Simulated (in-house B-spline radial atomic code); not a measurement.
## RPA and G0W0 on r2SCAN0: Ac IV (Ac3+)

Configuration [Xe] 4f14 5d10 6s2 6p6, mean-field start r2SCAN0. Computed with an all-electron radial atomic-structure program (B-spline basis): all electrons, scalar-relativistic (spin-free one-electron X2C), finite nucleus, each spin shell either full or empty, empty states to l = 9 with an (l + 1/2)⁻⁴ tail; G0W0 by contour deformation at full frequency.

Without the two-electron picture change, the correlation of inner shells comes somewhat too large for so heavy an element.

Spin-orbit coupling, left out, splits p levels strongly here.

Command:
```bash
python run_gw.py task.json out
```
Settings (radii: box in bohr, nucleus in fm):
```
Z                        89
electrons                86
configuration            [Xe] 4f14 5d10 6s2 6p6
hamiltonian              x2c
method                   r2scan0
lmax                     9
rms_radius               5.66974
spin_polarised           False
box_radius               14.14
intervals                67
```

Cost of the run: 4.4 s on 1 thread of Arm Neoverse V1 (shared host).

Energies (hartree):

| term | value |
| --- | --- |
| mean-field total | -25710.11697 |
| Hartree-Fock functional on these orbitals | -25703.61418 |
| direct second order | -8.5866 |
| second-order exchange | 2.1153 |
| SOSEX correction | 2.0084 |

(1) What is the RPA correlation energy, and what remains with SOSEX?

Quasi-particle levels (eV):

```tsv
level	occupied	mean field	Σx - vxc	Σc	QP weight	G0W0
6p	yes	-43.28	-3.16	?	?	?
6d	no	-19.142	3.52	-1.64	0.961	-17.266
```

G0W0 = mean field + (Σx - vxc) + Σc, with Σc (partial-wave tail included) taken at the quasi-particle energy. Only the outer levels were computed. Levels of low weight are left out.

(2) Where does G0W0 put 6p?

Answers

(1) RPA gives -7.6452 hartree (-2.42 eV per electron); RPA + SOSEX gives -5.6368, and the second-order doubles -6.4713 hartree (no singles). SOSEX takes back 26 % of the RPA value.

(2) At -47.34 eV, with Σc = -0.90 eV and a quasi-particle weight of 0.947. The tabulated removal energy is 44.8 ± 1.4 eV (NIST, semi-empirical); the calculation leaves out spin-orbit coupling, Breit and QED terms, and what these don't explain is the method's own error.
